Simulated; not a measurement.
Q: The mean radii <r> (bohr) of the occupied orbitals of an atom or ion are listed with their occupations. Method: Dirac Kohn-Sham, HCTH/407, spin-unpolarised, spherical densities, finite nucleus; Fermi nuclear charge, rms radius of each element as measured or else 0.836 A^(1/3) + 0.57 fm; computed with a radial shooting solver on a logarithmic mesh with Libxc functionals.

orbital  occ.      <r>
1s1/2       2  0.01000
2s1/2       2  0.04100
2p1/2       2  0.03187
2p3/2       4  0.04507
3s1/2       2   0.1085
3p1/2       2   0.1003
3p3/2       4   0.1238
3d3/2       4   0.1056
3d5/2       6   0.1120
4s1/2       2   0.2329
4p1/2       2   0.2283
4p3/2       4   0.2714
4d3/2       4   0.2628
4d5/2       6   0.2743
4f5/2       6   0.2536
4f7/2       8   0.2590
5s1/2       2   0.4618
5p1/2       2   0.4693
5p3/2       4   0.5547
5d3/2       4   0.5878
5d5/2       6   0.6136
6s1/2       2   0.9525
6p1/2       2    1.020
5f5/2       6   0.7205
5f7/2       8   0.7382
6p3/2       4    1.263
7s1/2       1    2.577
6d3/2       4    1.746
6d5/2       6    1.928

Name the element and its charge. Open shells, if any, fill j = l - 1/2 first.

A: Z = 111, roentgenium, charge 0: Rg in [Rn] 5f14 6d10 7s1. The 1s radius gives Z: for a bare nucleus <r> = (2 gamma + 1)/(2Z) with gamma = sqrt(1 - (Z/c)^2), 0.009788 bohr for Z = 111, and screening makes it slightly larger (0.01000 here). The occupations add up to 111, and the charge is Z minus that.

Timing: the calculation behind this took 0.24 s of wall time on one thread (processor not recorded).
